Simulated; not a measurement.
The numbers below are computed, except where a source is named.
All-electron atom: Th82+ in [He] 2s2 2p4.

Code: a radial shooting solver on a logarithmic mesh with Libxc functionals. Model: scalar-relativistic Kohn-Sham, LDA (Slater exchange, Perdew-Wang correlation), spin-polarised, spherical densities, point nucleus; open shells are filled with parallel spins first (spin-orbit coupling, left out, can overturn this in heavy ions).

Energy parts (eV):
total: -417461.94
kinetic: 521887.47
electron-nucleus: -955006.58
Hartree: 19322.11
exchange-correlation: -3664.95

Orbitals (lengths in bohr, moments of r in powers of bohr):
| orbital | occ. | eigenvalue (eV) | <r^2> | <1/r> | <r> |
|---|---|---|---|---|---|
| 1s up | 1 | -119372.3 | 0.0002772 | 118.4 | 0.01407 |
| 1s down | 1 | -119325.8 | 0.0002771 | 118.4 | 0.01407 |
| 2s up | 1 | -28962.26 | 0.003986 | 28.51 | 0.05796 |
| 2s down | 1 | -28893.61 | 0.003993 | 28.48 | 0.05801 |
| 2p up | 3 | -25719.18 | 0.003464 | 24.06 | 0.05330 |
| 2p down | 1 | -25641.33 | 0.003474 | 24.03 | 0.05337 |

The highest occupied level is 2p down at -25641 eV. The density falls to 0.001 e/bohr^3 at r = 0.25 bohr.

Cost: the calculation behind this took 0.07 s on one thread (processor not recorded).
